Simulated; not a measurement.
One start relaxed at several levels (unnamed code in def2-TZVP; correlated levels with the program's default frozen cores; r2SCANh unrestricted, CAM-B3LYP unrestricted, MP2 restricted, CCSD(T) restricted): [ClGe]+, multiplicity 1.

```xyz
2

Cl     0.0534    -0.0252    -1.0118
Ge    -0.0534     0.0252     1.0118
```
Charge +1, spin multiplicity 1.

MP2 started from a stationary point reached with r2SCANh/def2-TZVP; CCSD(T) started from a stationary point reached with r2SCANh/def2-TZVP. Bonds are judged by distance (1.2 times the sum of covalent radii, 1.32 for bridging hydrogen, 1.5 where pieces are held stiffly; atoms across a flat four-ring of two O, N, S or halogen bridges, and doubly bridged s-block atoms, are not joined).

| level | first stationary point | lowering from it (kcal/mol) | final structure | point group | Cl–Ge bonds (Å) | lowest mode (cm⁻¹) | rough cost (core-s, shared machine) |
|---|---|---|---|---|---|---|---|
| r2SCANh | minimum | 0.0 | same bonds | C∞v | 2.055 | 514 | 50 |
| CAM-B3LYP | minimum | 0.0 | same bonds | C∞v | 2.057 | 514 | 50 |
| MP2 | minimum | 0.0 | same bonds | C∞v | 2.054 | 524 | 40 (from a pre-relaxed start) |
| CCSD(T) | minimum | 0.0 | same bonds | C∞v | [?] | [?] | 200 (from a pre-relaxed start) |

Problem. Estimate the withheld CCSD(T) entries.

Solution. 
- CCSD(T), Cl–Ge bonds (Å): 2.063
- CCSD(T), lowest mode (cm⁻¹): 513

No other multiplicity that converged ends lower.
r2SCANh, CAM-B3LYP: At the end point <S²> = 0.00.
